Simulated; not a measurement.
Valence configurations of At3+. All-electron calculation, scalar-relativistic Kohn-Sham, PBE, spin-unpolarised, spherical densities, finite nucleus; Fermi nuclear charge, rms radius 5.5391 fm. Program: a radial shooting solver on a logarithmic mesh with Libxc functionals. Energies are relative to [Hg] 6p2; eigenvalues in eV.

| valence | E (eV) | e(4f) | e(5d) | e(6p) | e(6s) |
|---|---|---|---|---|---|
| [Hg] 6p2 | 0.000 | -224.94 | -69.625 | -32.307 | -47.256 |
| [Xe] 4f14 5d10 6s1 6p3 | 15.055 | -226.73 | -71.223 | -33.125 | -48.288 |
| [Xe] 4f14 5d9.5 6s2 6p2.5 | 19.077 | -228.57 | -72.251 | -33.224 | -48.564 |
| [Xe] 4f14 5d10 6p4 | 30.318 | -228.49 | -72.782 | -33.915 | - |
| [Xe] 4f14 5d9 6s2 6p3 | 39.009 | -232.21 | -74.858 | -34.119 | -49.846 |
| [Xe] 4f14 5d9 6s1 6p4 | 54.836 | -233.95 | -76.393 | -34.891 | -50.820 |
| [Xe] 4f13.5 5d10 6s2 6p2.5 | 98.830 | -236.11 | -73.407 | -33.360 | -48.798 |
| [Xe] 4f13 5d10 6s1 6p4 | 218.78 | -249.16 | -78.783 | -35.176 | -51.309 |
| [Xe] 4f13 5d9 6s1 6p5 | 264.12 | -256.54 | -84.003 | -36.884 | -53.780 |
| [Xe] 4f12 5d10 6s2 6p4 | 426.18 | -270.44 | -84.987 | -36.430 | -53.330 |

NIST lists [Hg] 6p2 as the ground configuration; this level of theory agrees among the configurations tried. The energies are those of spherical spin-averaged densities, not of single terms.

Run times: 10 timed runs behind this needed 0.19 to 0.21 s of wall time each (median 0.2 s), on one thread (processor not recorded).
